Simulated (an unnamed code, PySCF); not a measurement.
Noncovalent pair: GeH4 (SMILES [GeH4]) (first 5 atoms) with H4OSi (SMILES O[SiH3]); geometry from B3LYP-D3(BJ)/def2-TZVP, rigid monomers moved along the line of their centres of mass till Ge1···O6 is 2.93 Å.
(charge 0, multiplicity 1):
```xyz
11

Ge     0.393    -0.392     0.443
H     -0.903    -1.193     0.625
H      1.371    -0.700     1.584
H      0.084     1.110     0.401
H      1.044    -0.801    -0.893
O     -0.854     0.380     2.984
Si    -0.080     0.264     4.443
H     -1.755     0.708     2.963
H      0.030     1.588     5.104
H      1.263    -0.265     4.140
H     -0.794    -0.654     5.363
```

Interaction energies are E(AB) − E(A) − E(B) at the monomers' geometry in the complex; basis-set methods are counterpoise corrected.

Correlated levels freeze the cores. Filled d and f shells under p-block atoms count as core. CBS(a, b) extrapolates the correlation energy as X⁻³ and adds the Hartree–Fock energy of set b.

Codes used: unnamed code (Gaussian orbitals); PySCF for the dispersion terms. Values without a source in brackets are computed.

The comparison value is -0.65 kcal/mol (MP2/CBS(def2-SVPD, def2-TZVPPD) + ΔCCSD(T)/def2-SVPD). It is a level with limits of its own, not the exact answer.

Task: Order these levels by how close they come to the comparison value for the interaction energy, closest first: B3LYP/def2-TZVPPD, CCSD(T)/def2-SVPD, PBE-D3(BJ)/def2-TZVPPD. Give each level's value less the comparison value.

Result: PBE-D3(BJ)/def2-TZVPPD (-0.15 kcal/mol), CCSD(T)/def2-SVPD (0.48 kcal/mol), B3LYP/def2-TZVPPD (2.25 kcal/mol)

The unnamed code is a first-principles code.
